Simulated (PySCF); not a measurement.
Delta-SCF ions had no search for a lower state. Excitations are Tamm–Dancoff values on a coarser integration grid. The basis has no diffuse functions, so Rydberg states are missing or too high.

Al12H12N4Si (charge 0, multiplicity 1)

Method: ωB97X-D3(BJ)/def2-SVP // B3LYP-D3(BJ)/def2-SVP (PySCF).

```json
{
 "HOMO": "-5.23 eV",
 "dipole_moment": "21.30 D",
 "LUMO": "0.08 eV",
 "HOMO–LUMO gap": "5.31 eV",
 "S1 excitation (TDA)": "1.86 eV",
 "S1 oscillator strength": "0.001",
 "T1 excitation (TDA)": "1.62 eV",
 "S1–T1 gap (TDA)": "0.24 eV",
 "vertical ionisation energy (Delta-SCF)": "4.87 eV",
 "vertical electron affinity (Delta-SCF)": "0.25 eV",
 "total_energy": "-3424.4368 Ha",
 "cost": "around 80 core-minutes (rough)"
}
```

```xyz
29

Si     0.9943     1.3464     0.3940
Al     0.8262    -0.1910    -1.8540
Al    -0.5135    -1.0035     0.3118
Al    -1.3054     1.1498    -1.0606
Al     0.8221    -0.1826     2.5130
Al    -0.5149     3.4038     0.2784
Al     3.0833     1.1407    -1.0618
Al     0.8582     2.5908    -2.0746
Al     2.1722    -1.0500     0.3368
Al    -1.3562     1.1682     1.6490
Al     0.8264     2.6191     2.7244
Al     2.3700     3.5747     0.3273
Al     3.2206     1.1158     1.8318
N      1.1620    -1.1852    -3.7031
H      1.9489    -1.8307    -3.5830
H      0.3805    -1.6994    -4.1210
H      1.4589    -0.4596    -4.3640
N     -1.6234    -2.8164     0.3949
H     -2.3344    -2.7525     1.1292
H     -2.0958    -3.0407    -0.4853
H     -0.9982    -3.5938     0.6264
N     -3.1176     1.5100    -2.1121
H     -2.9112     2.2377    -2.8036
H     -3.5603     0.7231    -2.5956
H     -3.7913     1.9022    -1.4475
N      0.9638    -1.0788     4.4322
H      0.0964    -0.9905     4.9699
H      1.2486    -2.0626     4.4257
H      1.6895    -0.5452     4.9217
```
Charge 0, spin multiplicity 1.
